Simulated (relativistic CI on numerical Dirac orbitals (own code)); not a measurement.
# Rn LVII: q coefficients and field-shift factors

Computed by Dirac-Coulomb-Breit CI, KLI orbitals optimised for each configuration, derivatives by finite differences, unscaled Slater integrals, QED left out (own radial code, finite nucleus).

Configuration list (outside the closed core [Ar] 3d10): 4s2, 4s.4p, 4p2, 4s.4d, 4s.4f, 4d2, 4p.4d, 4f2. Levels of other configurations are missing.

With x = (α/α₀)² − 1 an excitation energy changes as ω = ω₀ + qx; K = 2q/ω₀ is the relative enhancement. Terms are leading LS components, so labels can repeat. The field-shift factor is F = δν/δ⟨r²⟩ for the transition from the lowest level.

Lowest level 4s2 1S_0.

```tsv
Level	ω₀ (cm⁻¹)	q (cm⁻¹)	K	F (GHz/fm²)
4s.4p 3P°_0	942844	235600	0.5	-7040
4s.4p 3P°_1	1022130	254600	0.498	-7070
4p2 3P_0	2149461	508400	0.473	-14200
4s.4p 3P°_2	2736714	2.6e+06	1.9	-7800
4s.4p 1P°_1	2913825	2.597e+06	1.78	-7810
4p2 3P_1	3875596	2.856e+06	1.47	-14900
4p2 1D_2	3888211	2.849e+06	1.47	-14600
4s.4d 3D_1	4372167	2.695e+06	1.23	-7760
4s.4d 3D_2	4421607	2.721e+06	1.23	-7960
4s.4d 3D_3	4744622	3.084e+06	1.3	-7740
4s.4d 1D_2	4833440	3.109e+06	1.29	-8030
4p.4d 3F°_2	5362180	2.943e+06	1.1	-14900
4p.4d 3D°_1	5547968	2.96e+06	1.07	-14900
```

At this charge energies of transitions that change n are usually good to better than 1 %, and those within a shell (Δn = 0) to a few per cent.
